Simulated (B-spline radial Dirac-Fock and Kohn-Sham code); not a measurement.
## Total and shell-resolved photoionisation of Es⁵⁺

System: the Es⁵⁺ ion, [Rn] 5f8.

Input of the calculation (task.json; shells as n, l, electrons):

```json
{"items": [{
  "Z": 99,
  "q": 5,
  "cfg": [[1, 0, 2], [2, 0, 2], [2, 1, 6], [3, 0, 2], [3, 1, 6], [3, 2, 10], [4, 0, 2], [4, 1, 6], [4, 2, 10], [4, 3, 14], [5, 0, 2], [5, 1, 6], [5, 2, 10], [5, 3, 8], [6, 0, 2], [6, 1, 6]],
  "A": 252,
  "rrms": 5.8505,
  "do": ["binding", "quiet", "photo"],
  "hv": [60.4, 145.0, 387.0, 1486.9, 1630.0, 2000, 8590.0, 17479.3, 18000.0, 22900.0, 59318.2, 80000, 89800.0, 100000, 150000, 200000]
}]}
```

Run with: `python xray_run.py task.json out`

The computed values come from a radial finite-basis atomic code: Dirac-Hartree-Slater photoionisation with all multipoles and Dirac-Fock thresholds.

Computed thresholds (eV): K 138468.8, L1 26869.5, L2 25941.5, L3 20460.2, M1 7067.1, M2 6645.1, M3 5347.8, M4 4697.4, M5 4449.1, N1 1966.8, N2 1771.6, N3 1418.0, N4 1111.2, N5 1048.0, N6 642.2, N7 625.3, O1 516.0, O2 434.1, O3 344.4, O4 221.6, O5 208.0, O6 75.37, O7 73.27, P1 129.7, P2 101.1, P3 83.44.

```csv
photon energy (eV),total (b),K (%),L (%),M (%),N (%),O (%),P (%)
145,4.304e+06,–,–,–,–,89.0,11.0
387,823200,–,–,–,–,90.2,9.8
1486.9,1.795e+06,–,–,–,86.7,12.6,0.7
1630,1.493e+06,–,–,–,86.3,12.9,0.7
2000,1.005e+06,–,–,–,85.9,13.3,0.8
8590,133000,–,–,74.3,20.6,4.6,0.5
17479.3,22030,–,–,74.0,20.4,4.9,0.7
18000,20440,–,–,73.9,20.4,4.9,0.7
22900,25090,–,56.3,32.3,8.9,2.2,0.3
59318.2,3533,–,74.5,18.7,5.2,1.3,0.2
80000,1604,–,74.7,18.6,5.1,1.3,0.3
89800,1180,–,74.7,18.5,5.1,1.3,0.3
100000,886.3,–,74.8,18.5,5.1,1.3,0.3
150000,1183,74.5,19.1,4.7,1.3,0.3,0.1
200000,575.6,75.5,18.3,4.5,1.3,0.3,0.1
```

Task: With what power of the photon energy does the total fall between 150000 and 200000 eV?

Result: As E^-2.50. The non-relativistic Born limit for an s electron far above threshold is E^-3.5; near threshold and at relativistic energies the fall is slower.
